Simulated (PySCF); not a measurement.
**Telling isomers of C₆H₁₀O apart by NMR**

Calculated, not measured (PySCF 2.14): shielding tensors at PBE0/pcSseg-1 (GIAO), GFN2-xTB geometry, couplings computed with B3LYP/pcJ-1 (spin–dipole term left out of most H,H and C,H couplings). A single conformation, isolated molecule, non-relativistic, one averaged value for each set of equivalent atoms.

Shifts are taken against calculated references (same method and geometry level): TMS for 1H, 13C. Multiplet labels drop J under 1 Hz and among equivalent protons, and merge close values. Unscaled 3J(H,H) run several per cent high. Where no couplings were computed, multiplicities follow the n + 1 count of equivalent neighbours, and m marks all less simple cases (inequivalent or close neighbours, rings, F or P nearby). Shifts are as computed. Against solution values, carbons near 30 ppm lie about +3 ppm off and those near 130 ppm about +5 ppm. Of 1211 compounds with measured shifts, 218 miss one by over three times the rms of a fit or turn the order of signals round; such compounds aren't used in these exercises.

(1) Tabulate the signals of `C=C/C(=C/C)OC`, `O=C1CCCCC1`, `COC1C(C)=C1C`, `C=C[C@]1(C)CCO1` and their relative energies.

(2) What is the quickest way to tell O=C1CCCCC1 from COC1C(C)=C1C?

(3) What is the quickest way to tell C=C/C(=C/C)OC from C=C[C@]1(C)CCO1?

(4) What is the quickest way to tell C=C/C(=C/C)OC from COC1C(C)=C1C?

Results:

(1) 
```json
{"SMILES": "C=C/C(=C/C)OC", "carbon types": "1×C 2×CH 1×CH2 2×CH3", "δC": "164.5, 139.2, 127.0, 119.2, 59.5, 14.5", "δH": "6.19 (m, 1H), 5.61 (m, 1H), 5.44 (q, 1H), 5.35 (m, 1H), 3.69 (s, 3H), 1.99 (d, 3H)", "E rel. (kcal/mol)": "44.0"}
{"SMILES": "O=C1CCCCC1", "carbon types": "1×C 5×CH2", "δC": "213.6, 45.6, 32.3, 29.8", "δH": "2.28 (m, 4H), 1.87 (m, 4H), 1.68 (m, 2H)", "E rel. (kcal/mol)": "0.0"}
{"SMILES": "COC1C(C)=C1C", "carbon types": "2×C 1×CH 3×CH3", "δC": "128.2, 60.3, 59.2, 12.3", "δH": "3.42 (s, 3H), 3.38 (s, 1H), 2.29 (s, 6H)", "E rel. (kcal/mol)": "64.6"}
{"SMILES": "C=C[C@]1(C)CCO1", "carbon types": "1×C 1×CH 3×CH2 1×CH3", "δC": "152.0, 117.6, 86.8, 64.9, 35.1, 31.1", "δH": "6.12 (m, 1H), 5.97 (m, 1H), 5.48 (m, 1H), 4.65 (m, 1H), 4.57 (m, 1H), 2.38 (m, 1H), 2.36 (m, 1H), 1.44 (s, 3H)", "E rel. (kcal/mol)": "44.0"}
```

Energies are electronic energies at PBE0/pcSseg-1 on these geometries, without zero-point or thermal terms, each for the one conformer computed, which needn't be the lowest.

(2) Both give the same number of carbon signals, but DEPT or the intensities differ. The first has a ketone carbonyl carbon (C) at 213.6 ppm, the second a fully substituted alkene carbon (C) at 128.2 ppm. In the proton spectra the most deshielded non-exchanging signals are 2.28 (m, 4H) and 3.42 (s, 3H).

(3) Both give the same number of carbon signals, but DEPT or the intensities differ. The first has an alkene carbon bearing oxygen (C) at 164.5 ppm, the second an allylic fully substituted sp3 carbon bonded to O (C) at 86.8 ppm. Their most deshielded carbons lie at 164.5 and 152.0 ppm.

(4) Count the carbon signals: 6 against 4. The first has an alkene CH at 139.2 ppm, the second a three-membered-ring carbon (CH) at 60.3 ppm. Their most deshielded carbons lie at 164.5 and 128.2 ppm. In the proton spectra the most deshielded non-exchanging signals are 6.19 (m, 1H) and 3.42 (s, 3H).

Wall times with 17 atoms in the input: PBE0/pcSseg-1 NMR shielding (4 runs), 18 to 33 s each; B3LYP/pcJ-1 indirect spin-spin coupling, 78 s. They ran on one thread of Arm Neoverse V1 or Arm Neoverse V2 (where recorded). This isn't a like-for-like benchmark. Some hosts were shared, so the times are rough.
